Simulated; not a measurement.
`Cl[CH2][ZnH]` + NH₃ → `[NH2][ZnH]` + `CCl`  (ligand exchange at a Zn–C bond)

Calculated with an electronic-structure code (gas phase, PBE0-D4/def2-TZVP geometries, no zero-point term in ΔE). CCSD(T)/CBS adds triple-zeta CCSD(T) − MP2 to the extrapolated MP2 energy (def2 sets, frozen cores). This one scheme is used for every species. Scalar relativity is left out up to krypton.

| species | SCS-MP2/def2-TZVPP energy (Eh) |
| --- | --- |
| `Cl[CH2][ZnH]` | -2277.73696 |
| NH₃ | -56.45777 |
| `[NH2][ZnH]` | -1834.69560 |
| `CCl` | -499.51553 |

Task: Work out ΔE.

Result: ΔE = (-1834.69560) + (-499.51553) − (-2277.73696) − (-56.45777) = -0.01640 Eh = -0.45 eV. CCSD(T)/CBS gives -0.40 eV.

Largest T1 diagnostic among the species: 0.016.

Leaving LDA and LC-ωPBE aside and taking each functional with its dispersion term where it has one, the values, not all of them listed here, spread over 0.09 eV, from CAM-B3LYP-D4 to revPBE-D4. At CCSD(T), def2-SVP lies +0.07 eV from the extrapolated value and def2-TZVPP −0.00 eV.

Wall-clock times of runs on species here (4 to 6 atoms): CCSD(T)/def2-SVP single point (2 runs), 0.45 to 0.51 s each; PBE0-D4/def2-TZVP vibrational analysis (4 runs), 7.5 to 59 s each. They ran on 2 threads of AMD EPYC 7R13 or Arm Neoverse V2 (where recorded). Some hosts were shared with other jobs. The program was a development build.
